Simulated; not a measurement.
The input:
Input:
```yaml
crystal:
  periodic: [false, false, false]
  atoms:
    - {symbol: Si, position_ang: [-0.00000000, -0.00000000, -0.51650348]}
    - {symbol: C, position_ang: [0.00000000, 0.00000000, 1.20517479]}
basis:
  gaussian:
    orbitals: cc-pV_T+d_Z.json
magnetization: {spin_polarized: true, initial_magnetization: 2}
correlation: {method: mp2}
```
The basis file holds cc-pV(T+d)Z in the JSON format of the Basis Set Exchange.

What does this run give for the MP2 correlation energy, number of basis functions, SCF-reference <S^2>?


```yaml
MP2 correlation energy: -0.1617 Eh
number_of_basis_functions: 69
SCF-reference <S^2>: 2.538
```
